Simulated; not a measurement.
Ionisation ladder of neodymium, from Nd to Nd2+. Each ion is in the ground configuration listed by NIST, and IE = E(next ion) - E(this ion). Calculated with a radial shooting solver on a logarithmic mesh with Libxc functionals: Dirac Kohn-Sham, PBE, spin-unpolarised, spherical densities, point nucleus; open shells fill j = l - 1/2 first.

species,configuration,E (hartree),"IE, Delta-SCF (eV)","IE, NIST (eV)",kind,error (eV)
Nd,[Xe] 4f4 6s2,-9629.9089,5.794,5.525,exp.,+0.269
Nd+,[Xe] 4f4 6s1,-9629.6960,10.777,10.78,semi-emp.,-0.006
Nd2+,[Xe] 4f4,-9629.2999,22.530,22.09,semi-emp.,+0.440

Reference values: NIST Atomic Spectra Database (exp. = measured, semi-emp. = semi-empirical, theory = theoretical value adopted there). Errors are taken from the NIST values before rounding. The ionisation energy per charge of the ion left behind rises most, in proportion, at Nd2+ ([Xe] 4f4), from 5.389 to 7.510 eV. Against the entries that are not theoretical the mean signed error is +2.3 % and the largest +4.9 %. Spin polarisation and multiplet splitting are left out, so open shells lie too high by an amount that depends on their filling.

Beside tabulated values, note that spin-unpolarised runs miss the spin-polarisation part of the exchange energy of open shells.

Cost: 4 timed runs behind this took 0.17 to 4.2 s of wall time each, on one thread (processor not recorded).
